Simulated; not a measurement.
Reaction (ligand exchange at the Sn–N bond): `C[N](C)[Sn][NH2]` + H–F → `C[N](C)[Sn][F]` + NH₃

Gas-phase electronic energies from the program, PBE0-D4/def2-TZVP geometries. CCSD(T)/CBS adds triple-zeta CCSD(T) − MP2 to the extrapolated MP2 energy (def2 sets, frozen cores). This one scheme is used for every species. Functionals use def2-TZVPP. B3LYP here is the variant with VWN-RPA as its local correlation; programs differ in this. def2 core potentials past Kr. For Sn outer-core shells are correlated without core-valence functions, which leaves a few kJ/mol of doubt a bond. One conformer a species, not always the lowest.

CCSD(T)/CBS gives -82.5 kJ/mol.

Problem. Another level gave -91.6 kJ/mol. Which?
A. LC-ωPBE/def2-TZVPP
B. B3LYP/def2-TZVPP
C. MP2/def2-TZVPP
D. LDA (SPW92)/def2-TZVPP

Solution. A. LC-ωPBE -91.6, B3LYP -98.6, LDA (SPW92) -81.1, MP2/def2-TZVPP -74.8 kJ/mol.

Largest T1 diagnostic among the species: 0.017.

From r2SCAN to r2SCAN0 (25 % exact exchange), in def2-TZVPP and without D4, ΔE moves by +5.9 kJ/mol. The D4 term adds +7.1 kJ/mol with B3LYP and +3.9 kJ/mol with PBE0; it sums over pairs of atoms, weighted by their polarisabilities, and B3LYP, whose exchange is more repulsive, gets the larger term.

CCSD(T)/CBS has its own doubt, a few kJ/mol and more with outer-core shells, so smaller differences from it don't rank the levels.

Wall-clock times of runs on species here (2 to 13 atoms): PBE0-D4/def2-TZVPP single point (4 runs), 0.15 to 4.2 s each; CCSD(T)/def2-TZVPP single point (4 runs), 0.25 s to 6.3 min each. They ran on 2 to 4 threads of various AMD EPYC, Arm Neoverse and Intel Xeon processors (where recorded). Some hosts were shared, so the times are rough. The program was a development build.
